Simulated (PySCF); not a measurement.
An equivalent PySCF input for Rn⁷⁰⁺ (radon, charge +70), [Ne] 3s2 3p4, high-spin 3P determinant, with no relativity, point nucleus:

```python
from pyscf import gto, scf, dft, mp, cc
mol = gto.M(atom="Rn 0 0 0", charge=70, spin=2, symmetry="D2h",
            basis=gto.etbs([(0, 16, 21, 2.5), (1, 10, 28, 2.5), (2, 4, 110, 2.7), (3, 4, 170, 2.7)]))
mf = scf.UHF(mol)
mf.irrep_nelec = {'Ag': (3, 3), 'B1u': (2, 1), 'B2u': (2, 2), 'B3u': (2, 1)}
mf.kernel()
```

It reaches the same state as the run whose output follows, and the same energy. The run itself started from symmetry-adapted Hartree-Fock orbitals and held the occupation by maximum overlap, so the iterations belong to that start.

```
SCF conv_tol = 1e-09
number electrons alpha = 9  beta = 7
cycle= 1 E= -15988.3748386184  delta_E= -0.00985  |g|= 0.0904  |ddm|= 0.029
cycle= 2 E= -15988.3750377186  delta_E= -0.000199  |g|= 0.014  |ddm|= 0.00429
cycle= 3 E= -15988.3750426216  delta_E= -4.9e-06  |g|= 6.67e-05  |ddm|= 0.000783
cycle= 4 E= -15988.3750426216  delta_E= -3.82e-11  |g|= 3.4e-06  |ddm|= 2.36e-06
converged SCF energy = -15988.3750426216  <S^2> = 2.0004742  2S+1 = 3.0003161
```

A non-relativistic calculation at this Z misses sizeable relativistic shifts. Spin-orbit coupling is strong in this species (close to jj coupling), so the high-spin LS determinant is a model state, not a physical level.
